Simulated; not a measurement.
Reactions of C8H18, SMILES `CC(C)C(C)C(C)C`.

Gas-phase electronic energies from the program, PBE0-D4/def2-TZVP geometries. CBS: MP2 limit from def2 TZ/QZ plus the TZ coupled-cluster correction, frozen cores. This one scheme is used for every species. Functionals use def2-TZVPP. def2 core potentials past Kr. For Br, Cd, In, Se, Sn, Te, Zr outer-core shells are correlated without core-valence functions, which leaves a few kJ/mol of doubt a bond. Scalar relativity is left out up to krypton. Each species was taken in one conformer, which may not be the lowest.

| reaction | ωB97X-V (kJ/mol) | MP2/CBS(def2) (kJ/mol) | CCSD(T)/CBS(def2) (kJ/mol) |
| --- | --- | --- | --- |
| `CC(C)C(C)C(C)C` + `CC[O][InH2]` → `CC(C)[O][InH2]` + `CCC(C)C(C)C` | -26 | -26 | -27 |
| `CC(C)C(C)C(C)C` + `O[SiH2][SeH]` → `C[Se][SiH2]O` + `CCC(C)C(C)C` | 4 | 4 | 5 |
| `CC(C)C(C)C(C)C` + `[OH][SnH]([OH])[Br]` → `C[O][SnH]([OH])[Br]` + `CC(C)CC(C)C` | 42 | 53 | 46 |
| `CC(C)C(C)C(C)C` + HCl → `CC(C)C(C)Cl` + `CCC` | -5 | 0 | -1 |
| `CC(C)C(C)C(C)C` + `[NH2][Cd][OH]` → `CC(C)[O][Cd][NH2]` + `CCC(C)C` | 14 | 32 | 23 |
| `CC(C)C(C)C(C)C` + `S=CS` → `CSC=S` + `CC(C)CC(C)C` | -10 | -11 | -9 |
| `CC(C)C(C)C(C)C` + `OBS` → `COBS` + `CCC(C)C(C)C` | 39 | 52 | 46 |
| `CC(C)C(C)C(C)C` + CH₄ → `CC(C)C(C)C` + `CCC` | -1 | 4 | 1 |
| `CC(C)C(C)C(C)C` + `OB(O)[TeH]` → `CC(C)[Te]B(O)O` + `CCC(C)C` | -21 | -35 | -29 |
| `CC(C)C(C)C(C)C` + `C[O][Zr]([NH2])([Cl])[O]C` → `C[O][Zr]([Cl])([NH]C(C)C)[O]C` + `CCC(C)C` | 4 | 8 | 5 |

Largest T1 diagnostic: 0.018, for `S=CS`.

Wall times of runs on species here (2 to 26 atoms): PBE0-D4/def2-TZVPP single point (25 runs), 0.2 to 21 s each on 2 to 6 threads, plus one NVIDIA H100 GPU for 11 of the runs; PBE0-D4/def2-TZVP vibrational analysis (16 runs), 1.5 s to 5.3 min each on 2 to 3 threads, plus one NVIDIA H100 GPU for 5 of the runs. They ran on various AMD EPYC and Arm Neoverse processors (where recorded). Some hosts and some GPUs were shared, so the times are rough. The program was a development build.
